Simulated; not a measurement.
Input (wB97M-V/def2-TZVPD):

Input:
```yaml
crystal:
  periodic: [false, false, false]
  atoms:
    - {symbol: Ba, position_ang: [-0.03955420, 0.19697290, 0.22970621]}
    - {symbol: F, position_ang: [-0.13682020, 0.80481059, -1.97499508]}
    - {symbol: F, position_ang: [0.38293525, -2.03041977, 0.54571198]}
basis:
  gaussian:
    orbitals: def2-TZVPD
hamiltonian:
  xc: {name: wB97M-V}
total_charge: -1
magnetization: {spin_polarized: true, initial_magnetization: 1}
output: {forces: true}
```

Output:

```
Functional definition: wB97M-V
integrals: 0.06 GiB planned
681 factors; their error is unknown
integrals: 0.09 GiB planned
188 factors; integrals over basis functions are off by at most 3.7e-5 eV
mean field: 0.73 GiB planned
mean field evaluation 1: about -6130.7601 eV, gradient 7.0e0 eV
mean field evaluation 2: about -6131.2725 eV, gradient 1.6e0 eV
mean field evaluation 4: about -6131.3482 eV, gradient 7.0e-1 eV
mean field evaluation 8: about -6131.3773 eV, gradient 8.9e-2 eV
mean field evaluation 16: about -6131.3782 eV, gradient 5.6e-4 eV
mean field -6131.37817182 eV, -225.3239918170 hartree, gradient 5.4e-5 eV, S^2 0.750158; 2 other end points of the search recorded, 0 dependent functions left out
the calculation of the forces begins
reference -6131.37820438 eV, -225.3239930137 hartree; 15, 14 occupied and 105, 106 virtual orbitals, 681 factors
Total energy: -6131.37820438 eV, -225.3239930137 hartree
Atom 0 at    -0.039554     0.196973     0.229706 Å, force    -0.014089     0.070161     0.081821 eV/Å
Atom 1 at    -0.136820     0.804811    -1.974995 Å, force    -0.001824     0.013296    -0.083920 eV/Å
Atom 2 at     0.382935    -2.030420     0.545712 Å, force     0.015913    -0.083457     0.002100 eV/Å
Dipole moment:     0.012641    -0.062947    -0.073408 e Å
```
